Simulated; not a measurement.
Ionisation ladder of dysprosium, from Dy55+ to Dy57+. Each ion is in the ground configuration listed by NIST, and IE = E(next ion) - E(this ion). Calculated with a radial shooting solver on a logarithmic mesh with Libxc functionals: Dirac Kohn-Sham, BLYP, spin-unpolarised, spherical densities, point nucleus; open shells fill j = l - 1/2 first.

species,configuration,E (hartree),"IE, Delta-SCF (eV)",-e(HOMO) (eV),HOMO,<r> HOMO (bohr),"IE, NIST (eV)",kind,error (eV)
Dy55+,[Ne] 3s1,-8807.7048,5421.9,5370.5,3s1/2,0.210,5412,theory,+9.9
Dy56+,[Ne],-8608.4549,12105.1,11958.3,2p3/2,0.0796,12081,theory,+24.1
Dy57+,[He] 2s2 2p5,-8163.6024,12399.8,12252.1,2p3/2,0.0791,12370,theory,+29.8

Reference values: NIST Atomic Spectra Database (exp. = measured, semi-emp. = semi-empirical, theory = theoretical value adopted there). The ionisation energy per charge of the ion left behind rises most, in proportion, at Dy56+ ([Ne]), from 96.819 to 212.37 eV. Spin polarisation and multiplet splitting are left out, so open shells lie too high by an amount that depends on their filling.

Beside tabulated values, note that spin-unpolarised runs miss the spin-polarisation part of the exchange energy of open shells.

Cost: 4 timed runs behind this took 0.04 to 3.2 s of wall time each, on one thread (processor not recorded).
